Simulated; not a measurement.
Values are calculated unless marked as measured or tabulated.
All-electron atom: Pm III in [Kr] 4d10 4f5 5s2 5p5.75 6s0.25 (fractional occupations, a model configuration). Level of theory: scalar-relativistic Kohn-Sham, HCTH/407, spin-polarised, spherical densities, finite nucleus; open shells are filled with parallel spins first (spin-orbit coupling, left out, can overturn this in heavy ions); Fermi nuclear charge, rms radius 4.962 fm (a radial shooting solver on a logarithmic mesh with Libxc functionals).

Unscreened Slater integrals over Kohn-Sham orbitals (eV). They are taken over the spin-up orbitals.

\begin{tabular}{lr}
integral & value \\ \hline
F0(6s,6s) & 6.8190 \\
F0(6s,4f) & 8.8363 \\
G3(6s,4f) & 0.42272 \\
F0(6s,5p) & 8.3982 \\
G1(6s,5p) & 0.72048 \\
F0(6s,5s) & 8.5475 \\
G0(6s,5s) & 0.40794 \\
F0(4f,4f) & 25.799 \\
F2(4f,4f) & 11.921 \\
F4(4f,4f) & 7.4118 \\
F6(4f,4f) & 5.3132 \\
F0(4f,5p) & 17.491 \\
F2(4f,5p) & 6.4101 \\
G2(4f,5p) & 3.7016 \\
G4(4f,5p) & 2.7918 \\
F0(4f,5s) & 19.506 \\
G3(4f,5s) & 4.1316 \\
F0(5p,5p) & 14.878 \\
F2(5p,5p) & 8.0334 \\
F0(5p,5s) & 15.889 \\
G1(5p,5s) & 10.644 \\
F0(5s,5s) & 17.204 \\
\end{tabular}

Derived for the open shells (J is the average intra-shell exchange parameter used in DFT+U). 4f: F4/F2 = 0.622, F6/F2 = 0.446, J = (286 F2 + 195 F4 + 250 F6)/6435 = 0.9608 eV. 5p: J = F2/5 = 1.607 eV.

Time and hardware: the calculation behind this took 0.43 s of wall time on one thread (processor not recorded).
